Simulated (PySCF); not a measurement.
Al2(mu-OH)2(Me)4 (C4H14Al2O2), SMILES [CH3][Al]([CH3])[OH].[CH3][Al]([CH3])[OH] (of the two monomers; the molecule is their bridged dimer), neutral, multiplicity 1.

Geometry optimised at PBE0-D3(BJ)/def2-SVP. The isomer is the one that the SMILES or the coordinates give; other isomers of the formula were not compared. Other conformers were not sampled.

Method: TDDFT-PBE0/def2-SVP (PySCF 2.14.0).

Vertical excitations. Isolated molecule, no solvent. State labels are in the subgroup C2h.

Computed lowest excited states:
| state | symmetry | energy (eV) | λ (nm) | f | main pairs |
|---|---|---|---|---|---|
| S1 | Bu | 6.72 | 184 | 0.123 | HOMO→LUMO 98 % |
| S2 | Ag | 6.73 | 184 | 0.000 | HOMO→LUMO+1 97 % |
| S3 | Bg | 6.96 | 178 | 0.000 | HOMO−1→LUMO 96 % |
| S4 | Au | 7.00 | 177 | 0.002 | HOMO−1→LUMO+1 94 % |
| S5 | Bg | 7.80 | 159 | 0.000 | HOMO→LUMO+2 87 % |
| S6 | Au | 7.87 | 158 | 0.191 | HOMO−2→LUMO 93 % |
| S7 | Bu | 7.96 | 156 | 0.192 | HOMO−1→LUMO+2 60 %, HOMO→LUMO+3 37 % |
| S8 | Bg | 7.97 | 156 | 0.000 | HOMO−2→LUMO+1 98 % |
| S9 | Ag | 8.28 | 150 | 0.000 | HOMO→LUMO+4 75 %, HOMO−3→LUMO 15 % |
| S10 | Au | 8.36 | 148 | 0.002 | HOMO→LUMO+5 87 % |
| T1 | Bu | 6.40 | 194 | 0 | HOMO→LUMO 92 % |
| T2 | Ag | 6.53 | 190 | 0 | HOMO→LUMO+1 93 % |
| T3 | Bg | 6.64 | 187 | 0 | HOMO−1→LUMO 84 % |
| T4 | Au | 6.77 | 183 | 0 | HOMO−1→LUMO+1 89 % |
Triplets are in the Tamm–Dancoff approximation, which puts them higher than full response would, so one can lie above its singlet here.
